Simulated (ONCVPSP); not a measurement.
# Cutoff test, Ra (Z = 88), ONCV

* Element: radium (Ra)
* Generator: ONCVPSP 4.0.1
* Type: optimised norm-conserving Vanderbilt (ONCV)
* Functional: PBEsol
* Relativity: scalar-relativistic
* Frozen core: [Xe] 4f14 5d10
* Valence charge: 10
* Reference configuration: 6s2 6p6 6d1 7s1
* Partial waves: 6s+7s: rc 2.80 bohr, ncon 4, nbas 8, qcut 3.8 1/bohr, 2 projectors; 6p: rc 2.75 bohr, ncon 4, nbas 8, qcut 5 1/bohr, 2 projectors, debl 1.7 Ha; 6d: rc 3.50 bohr, ncon 3, nbas 7, qcut 3.1 1/bohr, 1 projector
* Local potential: polynomial inside 2.15 bohr (lpopt 5, dvloc0 0 Ha)
* Core correction: none

Q: For each optimised wave give the share of its norm inside rc, the residual kinetic energy above qcut (Ha) and the cutoffs (Ha) for errors of 10, 1, 0.1 and 0.01 mHa per electron.

A:

```tsv
wave	norm inside rc	residual KE	10 mHa	1 mHa	0.1 mHa	0.01 mHa
6s	0.967	2.8e-05	1.9	5.0	6.7	14.4
7s	0.081	4.0e-05	1.6	4.8	6.8	12.5
6p	0.833	5.7e-07	3.0	7.5	9.4	10.9
p projector 2	0.167	8.5e-06	5.2	8.8	10.8	12.4
6d	0.383	4.1e-06	2.1	3.1	3.8	4.7
```

The occupied waves need 7.5 Ha and 9.4 Ha for 1 and 0.1 mHa. Note: no bound ghost flagged; GHOST(+) flagged for s at 54.8 eV. 2 of 4 tests not solved or not reliable.

Cost: the ONCVPSP run behind this needed 3.7 s of wall time on one thread (processor not recorded).
